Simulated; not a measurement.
H2B3O3, charge +1, singlet, at a GFN2-xTB geometry (a state made from the parent by changing its charge); R2SCAN/6-31G.

Input for the program:
Input:
```yaml
crystal:
  periodic: [false, false, false]
  atoms:
    - {symbol: B, position_ang: [0.72387614, 0.90392804, -0.38344766]}
    - {symbol: O, position_ang: [1.41431726, -0.11865210, -0.12439755]}
    - {symbol: B, position_ang: [0.56999882, -1.20043782, 0.33195212]}
    - {symbol: O, position_ang: [-0.72807142, -0.90916684, 0.38566996]}
    - {symbol: B, position_ang: [-1.34809318, 0.22880569, 0.08021571]}
    - {symbol: O, position_ang: [-0.47623294, 1.29006897, -0.37251928]}
    - {symbol: H, position_ang: [1.07910460, -2.20877624, 0.60727368]}
    - {symbol: H, position_ang: [-2.48811664, 0.44929637, 0.13910038]}
basis:
  gaussian:
    orbitals: 6-31G
hamiltonian:
  xc: r2scan
total_charge: 1
```

It wrote (shortened):

```
Functional definition: r2SCAN
667 factors; integrals over basis functions are off by at most 2.4e-4 eV
mean field evaluation 1: about -8174.8235 eV, gradient 9.8e1 eV
mean field evaluation 2: about -8106.4768 eV, gradient 1.9e2 eV
mean field evaluation 4: about -8191.0486 eV, gradient 1.8e1 eV
mean field evaluation 8: about -8191.6130 eV, gradient 2.3e-1 eV
mean field evaluation 16: about -8191.6132 eV, gradient 2.8e-5 eV
mean field -8191.61315420 eV, -301.0362309421 hartree, gradient 2.7e-5 eV, S^2 0.000000; 0 other end points of the search recorded, 0 dependent functions left out
reference -8191.61316098 eV, -301.0362311911 hartree; 20, 20 occupied and 38, 38 virtual orbitals, 667 factors
Total energy: -8191.61316098 eV, -301.0362311911 hartree
```
